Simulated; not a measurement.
System: sum formula NbO2Cl, net charge 0, singlet state. 
Coordinates optimised at B3LYP-D3(BJ)/def2-TZVP:
```xyz
4

Nb     0.2552     0.0114     0.3311
O      1.6675    -0.7496    -0.2726
O     -0.4929    -1.0963     1.4042
Cl    -1.1682     0.8412    -1.3312
```
Charge 0, spin multiplicity 1.

Property: vertical electron affinity (to the doublet state of charge -1; a negative value means that the extra electron is unbound and the number depends on the basis; each state is the SCF solution reached for its spin; for the singlet T1 is 0.030), in eV. Correlated levels leave the core frozen unless marked. UHF or UKS for open shells. No spin-orbit coupling. Frozen are the shells of the preceding noble gas and the d and f shells that filled before the atom's block. In def2 rows, elements after Kr have scalar-relativistic effective core potentials. Anions need diffuse functions: def2-D sets add few. 

```
level                 program  vertical electron affinity (eV)
--------------------  -------  -------------------------------
SVWN5/def2-TZVPD      unnamed                             2.33
PBE/def2-TZVPD        unnamed                       (withheld)
B3LYP/def2-TZVPD      unnamed                       (withheld)
PBE0/def2-TZVPD       unnamed                             2.35
CAM-B3LYP/def2-TZVPD  unnamed                             2.50
wB97M-V/def2-TZVPD    unnamed                             2.34
wB97X-V/def2-TZVPD    unnamed                             2.33
wB97X/def2-TZVPD      unnamed                       (withheld)
B2PLYP/def2-TZVPD     unnamed                             2.11
SCS-MP2/def2-SVPD     unnamed                             1.80
CCSD/def2-SVPD        unnamed                             2.30
```

### Question
Some entries are withheld; supply them.

### Answer

- PBE/def2-TZVPD, vertical electron affinity (eV): 2.17
- B3LYP/def2-TZVPD, vertical electron affinity (eV): 2.39
- wB97X/def2-TZVPD, vertical electron affinity (eV): 2.27
